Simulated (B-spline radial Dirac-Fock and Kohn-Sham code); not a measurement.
Electron momentum distribution of Ac⁴⁺: Compton profiles

System: the Ac⁴⁺ ion, configuration [Xe] 4f14 5d10 6s2 6p5.

Calculated with a radial atomic solver, using the impulse approximation on relativistic Hartree-Fock (Dirac-Fock) wave functions, averaged over the configuration. pz is in atomic units of momentum; subshell profiles are per electron, for a selection of subshells; open shells are spread over both j values by their weights.

```
  pz   J total  J 1s1/2   J 2p3/2   J 6s1/2   J 6p3/2
   0     9.372  0.00782    0.0158     0.590     0.440
 0.1     9.349  0.00782    0.0158     0.580     0.440
0.14     9.327  0.00782    0.0158     0.570     0.440
0.21     9.268  0.00782    0.0158     0.546     0.439
 0.3     9.156  0.00782    0.0158     0.504     0.435
0.42     8.937  0.00782    0.0158     0.433     0.421
0.61     8.438  0.00782    0.0158     0.309     0.375
0.87     7.570  0.00782    0.0158     0.166     0.269
 1.3     6.279  0.00782    0.0158    0.0619    0.0993
 1.8     5.383  0.00781    0.0158    0.0514    0.0297
 2.6     4.283  0.00781    0.0158    0.0311    0.0236
 3.7     3.077  0.00779    0.0158   0.00697   0.00829
 5.3     2.299  0.00776    0.0158   0.00508   0.00222
 7.6     1.582  0.00769    0.0157   0.00126   0.00140
  11    0.8798  0.00755    0.0152  0.000609  0.000243
  16    0.4523  0.00726    0.0138  0.000167  0.000173
  23    0.2155  0.00672    0.0107  5.76e-05  3.12e-05
  32   0.09900  0.00588   0.00643  3.05e-05  1.43e-05
  47   0.03573  0.00441   0.00223  3.14e-06  8.18e-06
  67   0.01329  0.00278  0.000517  1.76e-06  1.96e-06
  96  0.004722  0.00136  7.90e-05  1.09e-06    < 1e-6
```

J(0) = 9.372. The 6p3/2 subshell gives the largest part, 16 %.

Mean momentum ⟨p⟩ by subshell (a.u.): 1s1/2 105, 2s1/2 37.2, 2p1/2 48.4, 2p3/2 39.7, 3s1/2 18.5, 3p1/2 22.1, 3p3/2 19.5, 3d3/2 23.4, 3d5/2 22.6, 4s1/2 9.85, 4p1/2 11.1, 4p3/2 10.0, 4d3/2 11.2, 4d5/2 10.9, 4f5/2 11.8, 4f7/2 11.6, 5s1/2 4.76, 5p1/2 5.10, 5p3/2 4.61, 5d3/2 4.62, 5d5/2 4.46, 6s1/2 2.05, 6p1/2 2.12, 6p3/2 1.91.
